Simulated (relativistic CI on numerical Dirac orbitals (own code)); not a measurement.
Forbidden lines of Cn95+

Calculated at this level of theory: Dirac-Coulomb-Breit CI, orbitals from a KLI potential per configuration, model QED (radiative potential, 1s self-energy scaled to tabulated hydrogen-like ionisation energies up to Z = 110 and extrapolated), unscaled Slater integrals (own radial code, finite nucleus).

Configuration list (outside the closed core [Ne]): 3s²3p⁵, 3s²3p⁴3d, 3s3p⁶, 3s3p⁵3d, 3s3p⁴3d², 3p⁶3d, 3s²3p⁴4s, 3s²3p³3d4p, 3s²3p⁴4p, 3s3p⁴3d4s, 3s²3p⁴4d, 3p⁶4s, 3s²3p⁴4f, 3s²3p³3d4s, 3s²3p²3d²4s, 3s3p³3d²4s, 3s²3p²3d4s², 3s²3p²3d4s4p, 3s²3p²3d4s4d. Double excitations out of closed p, d and f shells are left out; levels of such configurations are missing from the list, as are those of other unlisted configurations, and high levels can miss mixing partners.

```csv
λ vac (Å),Lower,Upper,Type,A (s⁻¹),E lower (Ry),E upper (Ry)
4.1657,3s²3p⁴3d ⁴F9/2 [8],3s²3p⁴3d ²F7/2 [34],M1,6.83e+10,68.933,287.688
4.1946,3s²3p⁴3d ²F7/2 [7],3s²3p⁴3d ²F5/2 [32],M1,1.26e+11,68.780,286.027
4.1999,3s²3p⁴3d ²F7/2 [7],3s²3p⁴3d ²G9/2 [31],M1,1.81e+10,68.780,285.752
4.2029,3s²3p⁴3d ⁴F9/2 [8],3s²3p⁴3d ²G9/2 [31],E2,1.73e+10,68.933,285.752
4.2029,3s²3p⁴3d ⁴F9/2 [8],3s²3p⁴3d ²G9/2 [31],M1,7.97e+10,68.933,285.752
4.2069,3s²3p⁵ ²P°3/2 [1],3s²3p⁵ ²P°1/2 [13],E2,4.65e+10,0.000,216.613
4.2069,3s²3p⁵ ²P°3/2 [1],3s²3p⁵ ²P°1/2 [13],M1,1.96e+11,0.000,216.613
4.2180,3s²3p⁴3d ⁴D5/2 [3],3s²3p⁴3d ²G7/2 [17],M1,1.38e+10,30.449,246.494
4.2183,3s²3p⁴3d ²F7/2 [4],3s²3p⁴3d ⁴F5/2 [18],M1,1.33e+11,30.507,246.535
4.2191,3s²3p⁴3d ²F7/2 [4],3s²3p⁴3d ²G7/2 [17],E2,2.00e+10,30.507,246.494
4.2191,3s²3p⁴3d ²F7/2 [4],3s²3p⁴3d ²G7/2 [17],M1,8.33e+10,30.507,246.494
4.2270,3s²3p⁴3d ²F7/2 [7],3s²3p⁴3d ⁴D7/2 [29],M1,6.07e+10,68.780,284.362
4.2300,3s²3p⁴3d ⁴F9/2 [8],3s²3p⁴3d ⁴D7/2 [29],M1,7.73e+10,68.933,284.362
4.2306,3s²3p⁴3d ⁴D5/2 [3],3s²3p⁴3d ⁴F3/2 [16],M1,1.36e+11,30.449,245.846
4.2338,3s²3p⁴3d ²P1/2 [9],3s²3p⁴3d ²P3/2 [30],M1,8.64e+10,70.308,285.544
4.2581,3s²3p⁴3d ²D5/2 [10],3s²3p⁴3d ²D5/2 [33],M1,6.35e+10,72.770,286.777
4.2731,3s²3p⁴3d ²D5/2 [10],3s²3p⁴3d ²F5/2 [32],M1,6.17e+10,72.770,286.027
4.2766,3s²3p⁴3d ²P3/2 [11],3s²3p⁴3d ²D5/2 [33],M1,5.86e+10,73.696,286.777
4.2883,3s²3p⁴3d ²D3/2 [6],3s²3p⁴3d ⁴F3/2 [16],M1,5.66e+10,33.343,245.846
4.3369,3s²3p⁴3d ²D5/2 [12],3s²3p⁴3d ⁴D7/2 [29],M1,5.98e+10,74.241,284.362
```

Terms are leading LS components. Brackets give the number of a level in order of energy, since labels repeat. The list gives strong lines, with weight on those to low levels, among the lowest 200 of 2276 levels, so that lines to higher ones, which can be the strongest, are missing. Levels whose partners in the same complex of configurations lie outside the list can be far off, and so can their lines. Rates are taken at the computed energies, electric ones in the length gauge.

At this charge energies of transitions that change n are usually good to better than 1 %, and those within a shell (Δn = 0) to a few per cent.

LS names give the leading component of a level, which can be under half, so a name can repeat, a term be missing and a line seem to break the LS rules.

Time and hardware: the run behind this took 1.1 s of wall time on one thread of Intel Xeon 6975P-C (Granite Rapids). The host was shared, so the time is rough.
